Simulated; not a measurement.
Molecule: sum formula H10O4Br, charge 1, multiplicity 1. It need not be the lowest isomer of its formula. 
Coordinates optimised at B3LYP-D3(BJ)/def2-TZVP:
SMILES: Br.O.O.O.[OH3+]
```xyz
15

Br     0.3042     0.1674     2.1158
H      0.4630     1.5069     2.5875
O     -0.2878     0.2738    -2.2209
H     -0.4299    -0.5043    -2.8551
H      0.6248     0.2526    -1.7675
O      1.9519     0.1794    -1.0046
H      2.7813     0.5592    -1.3175
H      1.9429     0.2308    -0.0384
O     -2.1071     0.4633    -0.4435
H     -1.8307     0.4947     0.4832
H     -2.9303     0.9586    -0.5280
O     -0.6520    -1.6259    -3.8939
H     -0.6970    -2.5760    -3.7388
H     -0.7719    -1.4738    -4.8384
H     -1.0382     0.3689    -1.5376
```
Charge +1, spin multiplicity 1.

Basis-set convergence of Hartree-Fock and CCSD correlation energies (hartree) with the program. Valence correlation only, unless marked. No spin-orbit coupling. Frozen are the shells of the preceding noble gas and the d and f shells that filled before the atom's block. No relativistic terms.

```csv
basis,functions,E(HF),"E(corr, CCSD)"
cc-pVDZ,133,-2877.48994,-1.00614
cc-pVTZ,303,-2877.67502,-1.27795
cc-pVQZ,588,-2877.70353,-1.36794
```

Extrapolating the two largest sets (X = 3 and 4) as X^-3: E(corr) = (64·(-1.36794) - 27·(-1.27795))/37 = -1.4336 Eh, an estimate of the basis-set limit. The largest set recovers 95.4 % of it, the smallest 70.2 %.
